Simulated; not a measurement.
Trial structure: Ga(Me)2Cl (intended: SMILES [CH3][Ga]([CH3])[Cl]), torsions set: C2-Ga1-C6-H7 = 120 deg, C6-Ga1-C2-H3 = -60 deg.

```xyz
10

Ga     0.4771    -0.2050     0.2852
C     -1.0929    -1.5108     0.1664
H     -1.9712    -1.0711     0.6467
H     -0.8756    -2.4676     0.6413
H     -1.3423    -1.6836    -0.8838
C      0.6457     1.6973    -0.4461
H      0.8270     2.3936     0.3774
H     -0.2924     1.9897    -0.9261
H      1.4571     1.7905    -1.1688
Cl     2.1673    -0.9331     1.3077
```
Charge 0, spin multiplicity 1.

The numbers are results of B3LYP (VWN5)/def2-TZVP, restricted, not measurements.

After 6 energy evaluations the energy has fallen by 2.93 kcal/mol and the intended bonds are there. The end point (Cs): probably a shallow saddle point (32i cm⁻¹; another run reaches a lower structure with the same bonds). The set torsions now read 122, -61°.

Final geometry:
Bonds (Å): Ga1–C2 1.973, Ga1–C6 1.973, Ga1–Cl10 2.194, C2–H3 1.092, C2–H4 1.089, C2–H5 1.092, C6–H7 1.092, C6–H8 1.090, C6–H9 1.092; angles (°): C2–Ga1–C6 131.5, C2–Ga1–Cl10 114.8, C6–Ga1–Cl10 113.6, Ga1–C2–H3 109.9, Ga1–C2–H4 110.8, Ga1–C2–H5 110.1, H3–C2–H4 109.1, H3–C2–H5 107.6, H4–C2–H5 109.2, Ga1–C6–H7 109.5, Ga1–C6–H8 111.9, Ga1–C6–H9 109.5, H7–C6–H8 109.1, H7–C6–H9 107.6, H8–C6–H9 109.1.

Bonds are judged by distance (1.2 times the sum of covalent radii, 1.32 for bridging hydrogen, 1.5 where pieces are held stiffly; atoms across a flat four-ring of two O, N, S or halogen bridges, and doubly bridged s-block atoms, are not joined).
